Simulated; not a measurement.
Reactions of `C#CC=O`.

Isolated molecules relaxed with PBE0-D4/def2-TZVP; ΔE leaves out vibrations. CBS: MP2 limit from def2 TZ/QZ plus the TZ coupled-cluster correction, frozen cores. This one scheme is used for every species. DFT in def2-TZVPP. For Se outer-core shells are correlated without core-valence functions, which leaves a few kJ/mol of doubt a bond. Scalar relativity is left out up to krypton. Each species was taken in one conformer, which may not be the lowest.

```json
{"reaction": "`C#CC=O` + H₂O → `O=CO` + acetylene", "LDA (SPW92) (kJ/mol)": "-55"}
{"reaction": "`C#CC=O` + H₂Se → `O=C[SeH]` + acetylene", "LDA (SPW92) (kJ/mol)": "-10"}
{"reaction": "`C#CC=O` + `BS` → `BSC#C` + `C=O`", "LDA (SPW92) (kJ/mol)": "40"}
{"reaction": "`C#CC=O` + `[SiH3]S` → `C#CS[SiH3]` + `C=O`", "LDA (SPW92) (kJ/mol)": "34"}
```

(1) Give the CCSD(T)/CBS values in the same order. (Estimate.)

Largest T1 diagnostic: 0.016, for `O=CO`.

Results:

(1) The calculation gave: -42, -9, 71, 29 kJ/mol.

Wall times of runs on species here: PBE0-D4/def2-TZVP vibrational analysis (11 runs), 0.8 s to 2.4 min each. They ran on 2 threads of various AMD EPYC, Arm Neoverse and Intel Xeon processors (where recorded). Some shared hosts; development build.
